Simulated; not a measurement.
The mean radii <r> (bohr) of the occupied orbitals of an atom or ion are listed with their occupations. Method: Dirac Kohn-Sham, relativistic LDA (MacDonald-Vosko exchange, VWN5 correlation), spin-unpolarised, spherical densities, finite nucleus; Fermi nuclear charge, rms radius of each element as measured or else 0.836 A^(1/3) + 0.57 fm; computed with a radial shooting solver on a logarithmic mesh with Libxc functionals.

| orbital | occ. | <r> |
|---|---|---|
| 1s1/2 | 2 | 0.01077 |
| 2s1/2 | 2 | 0.04420 |
| 2p1/2 | 2 | 0.03479 |
| 2p3/2 | 4 | 0.04722 |
| 3s1/2 | 2 | 0.1162 |
| 3p1/2 | 2 | 0.1079 |
| 3p3/2 | 4 | 0.1300 |
| 3d3/2 | 4 | 0.1110 |
| 3d5/2 | 6 | 0.1171 |
| 4s1/2 | 2 | 0.2487 |
| 4p1/2 | 2 | 0.2444 |
| 4p3/2 | 4 | 0.2848 |
| 4d3/2 | 4 | 0.2761 |
| 4d5/2 | 6 | 0.2870 |
| 4f5/2 | 6 | 0.2655 |
| 4f7/2 | 8 | 0.2706 |
| 5s1/2 | 2 | 0.4820 |
| 5p1/2 | 2 | 0.4887 |
| 5p3/2 | 4 | 0.5546 |
| 5d3/2 | 4 | 0.5729 |
| 5d5/2 | 4 | 0.5900 |

Name the element and its charge.

Answer. Z = 107, bohrium, charge +31: Bh31+ in [Xe] 4f14 5d(3/2: 4, 5/2: 4). The 1s radius gives Z: for a bare nucleus <r> = (2 gamma + 1)/(2Z) with gamma = sqrt(1 - (Z/c)^2), 0.01051 bohr for Z = 107, and screening makes it slightly larger (0.01077 here). The occupations add up to 76, and the charge is Z minus that.

Cost: the run behind this took 0.16 s on one thread (processor not recorded).
